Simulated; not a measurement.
`NC([SiH3])[SiH2]Cl` and `N[CH]([AlH2])[SiH3]` differ in one atom or group.

PBE0-D4/def2-TZVP geometries, multiplicity 1. Each molecule was computed in one conformer, which needn't be the lowest.

| property | `NC([SiH3])[SiH2]Cl` |
| --- | --- |
| HOMO energy (PBE0/def2-TZVPP) / eV | -6.93 |
| LUMO energy (PBE0/def2-TZVPP) / eV | 0.18 |
| HOMO–LUMO gap (ωB97M-V/def2-TZVPP) / eV | 11.11 |
| HOMO–LUMO gap (PBE0/def2-TZVPP) / eV | 7.11 |
| HOMO–LUMO gap (PBE/def2-TZVPP) / eV | 4.87 |
| size of the dipole moment (B3LYP/def2-TZVPP) / D | 1.57 |

(1) Give the same properties after the change, and the shifts. (Best estimate.)

Results:

(1) Computed: 
```tsv
property	`N[CH]([AlH2])[SiH3]`	shift
HOMO energy (PBE0/def2-TZVPP) / eV	-6.92	0.01
LUMO energy (PBE0/def2-TZVPP) / eV	-1.46	-1.64
HOMO–LUMO gap (ωB97M-V/def2-TZVPP) / eV	9.41	-1.70
HOMO–LUMO gap (PBE0/def2-TZVPP) / eV	5.46	-1.65
HOMO–LUMO gap (PBE/def2-TZVPP) / eV	3.28	-1.59
size of the dipole moment (B3LYP/def2-TZVPP) / D	1.84	0.27
```

Dipoles are sizes alone; their direction can turn.

B3LYP here is the variant with VWN-RPA as its local correlation; programs differ in this.

Positive LUMOs are unbound, so they and the gaps depend on the basis.

Wall times of runs on species here (12 to 13 atoms): PBE0-D4/def2-TZVPP single point (2 runs), 3.2 to 5.5 s each; wB97M-V/def2-TZVPP single point (2 runs), 12 to 18 s each; PBE0-D4/def2-TZVP relaxation (2 runs), 45 to 48 s each. They ran on 4 threads of Arm Neoverse V1. The hosts were shared with other jobs. The program was a development build.
